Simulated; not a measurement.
Values are calculated unless marked as measured or tabulated.
All-electron atom: Lv in [Rn] 5f14 6d9 7s2 7p4 7d1 (a chosen configuration; the ground configuration is not known). Level of theory: Dirac Kohn-Sham, PBEsol, spin-unpolarised, spherical densities, finite nucleus; open shells are shared between the two j in proportion to 2j + 1; Fermi nuclear charge, rms radius 6.12 fm (estimated from 0.836 A^(1/3) + 0.57 fm) (a radial shooting solver on a logarithmic mesh with Libxc functionals).

Radial electron density D(r) = 4 pi r^2 rho(r):

r (bohr),D(r) (e/bohr)
0.0004332,40.40
0.000616,58.91
0.0008759,83.25
0.001246,113.6
0.001771,148.7
0.002518,184.0
0.003581,211.7
0.005091,221.7
0.007239,209.3
0.01029,186.6
0.01464,183.7
0.02081,215.0
0.02959,236.5
0.04208,208.3
0.05983,207.3
0.08508,242.9
0.1219,188.0
0.1734,183.7
0.2465,162.5
0.3506,84.51
0.4985,81.25
0.7088,49.17
1.008,25.59
1.433,13.04
2.038,5.618
2.897,2.063
4.12,0.5921
5.858,0.1740
8.329,0.1021
11.84,0.04547
16.84,0.007796
23.95,0.0004162

D(r) has 5 maxima, at r = 0.00497, 0.0287, 0.0844, 0.199, 0.456 bohr, and minima at 0.0128, 0.0506, 0.145, 0.389 bohr, inside which lie 2.33, 10.42, 30.32, 63.83 electrons.

Timing: the run behind this took 0.28 s on one thread (processor not recorded).
